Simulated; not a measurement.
Worked example: Si(CH3)2(NH2)2 + C4H9NO → Si(CH3)(NH2)3 + C5H10O

Species: Si(CH3)2(NH2)2, singlet; C4H9NO (butyramide) `CCCC(N)=O`, singlet; Si(CH3)(NH2)3, singlet; C5H10O (2-pentanone) `CCCC(C)=O`, singlet. The partners trade CH3 for NH2: Si–CH3 and C–NH2 bonds give way to Si–NH2 and C–CH3.

Shapes, held fixed at every level: PBE0-D4/def2-TZVP. Flexible molecules stand in one conformer, not always the lowest. Programs: an electronic-structure code. Electronic energies: no zero-point or thermal term.

At CCSD(T)/CBS estimate; 1 Eh = 2625.50 kJ/mol:

| species | energy (Eh) |
| --- | --- |
| Si(CH3)2(NH2)2 | -480.711892 |
| C4H9NO | -287.526494 |
| Si(CH3)(NH2)3 | -496.785457 |
| C5H10O | -271.461224 |

Task: Work out ΔE of the reaction at this level.

Result: 
1. Products less reactants: (-496.785457) + (-271.461224) − [(-480.711892) + (-287.526494)] = -0.008295 Eh = -21.8 kJ/mol.

Other levels give -21.6 (CCSD/def2-TZVPP) to -12.3 kJ/mol (B3LYP-D4/def2-TZVPP). No measured value is set beside it here. The CBS estimate extrapolates MP2 from def2-TZVPP and def2-QZVPP and adds CCSD(T) − MP2 in the triple-zeta set, cores frozen.

Time and hardware: 23 of the runs behind this (inputs of 14 to 16 atoms) took 2.9 s to 3 min of wall time each (median 6 s), on 2 to 4 threads of various AMD EPYC and Intel Xeon processors, plus one NVIDIA H100 GPU for 11 of the runs. The hosts and some GPUs were shared with other jobs. The program was a development build.
